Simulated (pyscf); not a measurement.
PySCF, gas phase, ωB97X-D3(BJ)/def2-SVP geometries.

Q: Estimate the classical barrier height and the reaction energy of F–Si•(F)–C(F)(F)–O–Si(F)(F)–F → F–C•(F)–Si(F)(F)–O–Si(F)(F)–F at ωB97M-D3(BJ)/def2-TZVP. The step runs on the doublet surface, breaks C–O and forms O–Si; take the reactant's lowest minimum found as zero.

A: ΔE‡ = 112.1 kJ/mol, ΔE = -177.9 kJ/mol. Zero-point energy shifts the barrier by -5.0 kJ/mol. It is a group migration, with an imaginary mode of 276i cm⁻¹. F–Si•(F)–C(F)(F)–O–Si(F)(F)–F lies 199.4 kJ/mol over its isomer F–C•(O–Si(F)(F)–F)–Si(F)(F)–F (electronic energy, ωB97M-D3(BJ)/def2-TZVP). F–C•(F)–Si(F)(F)–O–Si(F)(F)–F lies 21.5 kJ/mol over its isomer F–C•(O–Si(F)(F)–F)–Si(F)(F)–F (electronic energy, ωB97M-D3(BJ)/def2-TZVP). This is the saddle that the search found; another between the same sides may lie lower.
